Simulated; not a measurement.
All-electron atom: Db+ in [Rn] 5f14 6d2 7s2. Calculated with a radial shooting solver on a logarithmic mesh with Libxc functionals: non-relativistic Kohn-Sham, PBE, spin-polarised, spherical densities, point nucleus; open shells are filled with parallel spins first (spin-orbit coupling, left out, can overturn this in heavy ions); relativity is left out, which matters for an element this heavy.

Radial electron density D(r) = 4 pi r^2 rho(r):

```
   r/bohr * D(r) (the largest magnitude, 199, reaches the edge; | marks zero)
 0.001485 |    *
 0.002062 |       *
 0.002839 |            *
 0.003941 |                   *
 0.005471 |                           *
 0.007534 |                                  *
  0.01046 |                                     *
  0.01452 |                                    *
  0.01999 |                                   *
  0.02776 |                                          *
  0.03853 |                                                     *
  0.05306 |                                                    *
  0.07366 |                                                *
   0.1014 |                                                      *
   0.1408 |                                                *
   0.1955 |                                       *
   0.2692 |                                         *
   0.3737 |                     *
   0.5188 |                *
   0.7144 |              *
   0.9918 |      *
    1.377 |   *
    1.896 | *
    2.632 |*
    3.625 *
    5.032 *
    6.985 *
    9.619 *
```

D(r) has 5 maxima, at r = 0.0109, 0.0445, 0.110, 0.247, 0.590 bohr, and minima at 0.0180, 0.0713, 0.186, 0.460 bohr, inside which lie 1.88, 11.34, 31.54, 61.87 electrons.

Run time: the calculation behind this took 0.29 s of wall time on one thread (processor not recorded).
